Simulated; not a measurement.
Results of a calculation; reference values are marked as such.
Removal energies from the radium ion Ra7+, [Hg] 6p1, by Delta-SCF beside the eigenvalue of the level emptied. Code: a radial shooting solver on a logarithmic mesh with Libxc functionals. Model: non-relativistic Kohn-Sham, PBE, spin-polarised, spherical densities, point nucleus. Open shells are filled with parallel spins first.

| removed from | final configuration | Delta-SCF (eV) | -eigenvalue (eV) |
|---|---|---|---|
| 6p | [Hg] | 89.299 | 83.605 |
| 6s | [Xe] 4f14 5d10 6s1 6p1 | 102.30 | 96.158 |
| 5d | [Xe] 4f14 5d9 6s2 6p1 | 163.05 | 152.79 |
| 5p | [Kr] 4d10 4f14 5s2 5p5 5d10 6s2 6p1 | 238.98 | 227.78 |

Timing: 5 timed runs behind this took 0.16 to 0.18 s of wall time each (median 0.17 s), on one thread (processor not recorded).
